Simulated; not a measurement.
Program: an electronic-structure code.

Input:

```yaml
crystal:
  periodic: [false, false, false]
  atoms:
    - { symbol: I, position_ang: [-1.261839, 2.215756, 1.091769] }
    - { symbol: C, position_ang: [-0.491897, 0.737954, -0.460389] }
    - { symbol: C, position_ang: [0.838173, 0.106408, -0.041018] }
    - { symbol: C, position_ang: [-0.052463, -1.116584, 0.252846] }
    - { symbol: O, position_ang: [-1.166085, -0.477937, -0.436697] }
    - { symbol: H, position_ang: [-0.617962, 1.316614, -1.394054] }
    - { symbol: H, position_ang: [1.393667, 0.566839, 0.794979] }
    - { symbol: H, position_ang: [1.512464, -0.043479, -0.908277] }
    - { symbol: H, position_ang: [0.214411, -2.081227, -0.224214] }
    - { symbol: H, position_ang: [-0.28557, -1.275544, 1.328055] }
basis:
  gaussian: { orbitals: def2-SVP }
hamiltonian:
  xc: pbe
  dispersion: d4
neb:
  order_check: false
  images: 5
  f_tol: 0.03
  max_iterations: 8
  max_displacement: 0.02
  optimiser: fire
  final_atoms:
    - { symbol: I, position: [-1.29584795, 2.41634883, 0.34601931] }
    - { symbol: C, position: [-0.44204178, 0.49111007, -0.31256596] }
    - { symbol: C, position: [0.9618604, 0.16310108, 0.14533786] }
    - { symbol: C, position: [0.72181099, -1.31672186, -0.16702197] }
    - { symbol: O, position: [-1.14471815, -0.61794711, 0.26652012] }
    - { symbol: H, position: [-0.54410608, 0.50300273, -1.41292726] }
    - { symbol: H, position: [1.12904066, 0.48539547, 1.19908967] }
    - { symbol: H, position: [1.72734716, 0.62867068, -0.50932753] }
    - { symbol: H, position: [-1.84032253, -0.92286464, -0.35182616] }
    - { symbol: H, position: [0.80987628, -1.88129524, 0.79970193] }
  initial_path: idpp
```

Command:

```bash
$ dft run input.yaml --threads 2 --pin off --max-ram 3072MiB --backend cpu --events-out ev --progress --plain --runs-dir out
```

**Question.** Does this input run?

**Answer.** The input was rejected before any iteration.

```
Error: 10 input errors — fix all and re-run
  1. invalid value for `neb.final_atoms`: atom 0 takes position alone, and under basis.gaussian position_ang alone
  2. invalid value for `neb.final_atoms`: atom 1 takes position alone, and under basis.gaussian position_ang alone
  3. invalid value for `neb.final_atoms`: atom 2 takes position alone, and under basis.gaussian position_ang alone
  4. invalid value for `neb.final_atoms`: atom 3 takes position alone, and under basis.gaussian position_ang alone
  5. invalid value for `neb.final_atoms`: atom 4 takes position alone, and under basis.gaussian position_ang alone
  6. invalid value for `neb.final_atoms`: atom 5 takes position alone, and under basis.gaussian position_ang alone
  7. invalid value for `neb.final_atoms`: atom 6 takes position alone, and under basis.gaussian position_ang alone
  8. invalid value for `neb.final_atoms`: atom 7 takes position alone, and under basis.gaussian position_ang alone
  9. invalid value for `neb.final_atoms`: atom 8 takes position alone, and under basis.gaussian position_ang alone
 10. invalid value for `neb.final_atoms`: atom 9 takes position alone, and under basis.gaussian position_ang alone
```

Timing: the PBE-D4/def2-SVP path search behind this (10 atoms in its input) lasted 0.02 s of wall time on 2 threads of Arm Neoverse V2. The host was shared with other jobs. The program was a development build.
